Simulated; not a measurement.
CH8GeOSi (`C[SiH2][GeH2][OH]`). Total charge 0; spin multiplicity 1.

Cartesian coordinates in Å:
```
C 1.035 1.546 0.396
Si 0.016 0.614 -0.871
Ge -1.176 -1.176 0.168
O 0.001 -2.271 0.970
H 0.389 2.017 1.139
H 1.634 2.325 -0.081
H 1.708 0.863 0.918
H 0.899 0.024 -1.918
H -0.951 1.520 -1.554
H -2.072 -0.717 1.331
H -2.023 -1.999 -0.832
H 0.541 -2.746 0.335
```

(1) List the harmonic frequencies (cm⁻¹, unscaled) at PBE0-D4/def2-TZVP. (Best estimate.)

(2) Is this a minimum?

(3) Give the ideal-gas thermochemistry at 298.15 K and 1 bar (rigid rotor, harmonic oscillator; point group C1, symmetry number 1).

(4) Rotational constants (cm⁻¹)?

Results:

(1) The program gave: 46, 100, 144, 169, 188, 341, 384, 458, 604, 649, 677, 688, 730, 765, 851, 888, 890, 934, 945, 1277, 1450, 1452, 2103, 2150, 2197, 2204, 3054, 3141, 3142, 3898.

(2) Yes, all 30 modes are real.

(3) Zero-point energy 218.4 kJ/mol; H(298) − E = 242.5 kJ/mol; entropy 374.9 J/(mol·K), of which translation 170.2, rotation 114.2, vibration 90.5; G(298) − E = 130.8 kJ/mol. Modes under 100 cm⁻¹ are hindered rotations or soft bends, so the harmonic entropy is rough.

(4) 0.2017, 0.06144, 0.05341.

Wall-clock times of runs on this molecule (12 atoms): PBE0-D4/def2-TZVP relaxation, 4 min; PBE0-D4/def2-TZVP vibrational analysis, 5.6 min. They ran on 4 threads of Intel Xeon at 2.5 GHz. The hosts were shared, and the program was a development build.
